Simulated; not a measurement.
Values are calculated unless marked as measured or tabulated.
Species: Np2+. Configuration: [Hg] 5f7 6p4 (not the ground configuration). Code: a radial shooting solver on a logarithmic mesh with Libxc functionals. Model: scalar-relativistic Kohn-Sham, exchange-only LDA, spin-polarised, spherical densities, finite nucleus; open shells are filled with parallel spins first (spin-orbit coupling, left out, can overturn this in heavy ions); Fermi nuclear charge, rms radius 5.7436 fm.

X-ray form factor f0, the Fourier transform of the density (f0(0) = 91):

sin(theta)/lambda (1/angstrom)  f0 (electrons)
0.05                                    89.952
0.1                                     87.084
0.15                                    83.040
0.2                                     78.496
0.25                                    73.945
0.3                                     69.652
0.4                                     62.146
0.5                                     55.925
0.6                                     50.662
0.8                                     42.250
1                                       35.897
1.25                                    29.713
1.5                                     24.739
2                                       17.890

The calculation behind this needed 0.37 s on one thread (processor not recorded).
